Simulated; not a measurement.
`N#C[O][GaH2]` + `B1CN1` → `[GaH2][N]1BC1` + `N#CO` at 600 K and 1 bar (ligand exchange at a Ga–O bond).

Calculated with an electronic-structure code (gas phase, PBE0-D4/def2-TZVP geometries, no zero-point term in ΔE). CBS: MP2 limit from def2 TZ/QZ plus the TZ coupled-cluster correction, frozen cores. This one scheme is used for every species. For Ga outer-core shells are correlated without core-valence functions, which leaves a few kJ/mol of doubt a bond. Scalar relativity is left out up to krypton. One conformer a species, not always the lowest.

| species | CCSD(T)/CBS energy (Eh) | H − E (kJ/mol) | S (J/(mol·K)) |
| --- | --- | --- | --- |
| `N#C[O][GaH2]` | -2093.04540 | 112.2 | 372.2 |
| `B1CN1` | -119.91915 | 176.3 | 306.2 |
| `[GaH2][N]1BC1` | -2044.47092 | 204.0 | 399.2 |
| `N#CO` | -168.48100 | 84.3 | 277.2 |

H − E and S are ideal-gas, rigid-rotor, harmonic terms from PBE0-D4/def2-TZVP, for one conformer and one mirror image of each species. 1 Eh = 2625.50 kJ/mol, R = 8.31446 J/(mol·K).

Problem. By hand: ΔE, ΔH, ΔS and ΔG.

Solution. ΔE = (-2044.47092) + (-168.48100) − (-2093.04540) − (-119.91915) = 0.01263 Eh = 33.2 kJ/mol. Δ(H − E) = 204.0 + 84.3 − 112.2 − 176.3 = -0.2, so ΔH = 33.0 kJ/mol. ΔS = 399.2 + 277.2 − 372.2 − 306.2 = -2.0 J/(mol·K). ΔG = 33.0 − 600 × (-2.0)/1000 = 34.2 kJ/mol.

Problem. By hand: the equilibrium constant, and the temperature at which ΔG would vanish if ΔH and ΔS stayed fixed.

Solution. log₁₀ K = −ΔG/(RT ln 10) = -3.0. ΔH and −TΔS have one sign here, so there is no such temperature.

The number of gas molecules stays the same, so ΔS is small and ΔH decides. A doubt of 5 kJ/mol in ΔE shifts log₁₀ K by 0.4 here. Other conformers and mirror images would add mixing entropy, several J/(mol·K) or more a flexible species. These are equilibria of isolated gas molecules and say nothing of rates. Largest T1 diagnostic: 0.015 (customary marks: 0.02 for closed shells, 0.045 for open ones).

ΔS is within the doubt of such terms, so its sign, and with it that verdict, could turn.

Wall-clock times of runs on species here (4 to 9 atoms): PBE0-D4/def2-TZVP relaxation (4 runs), 7 to 68 s each; PBE0-D4/def2-TZVP vibrational analysis (4 runs), 22 s to 3.1 min each. They ran on 2 threads of various AMD EPYC, Arm Neoverse and Intel Xeon processors. The hosts were shared, so the times are rough. The program was a development build.
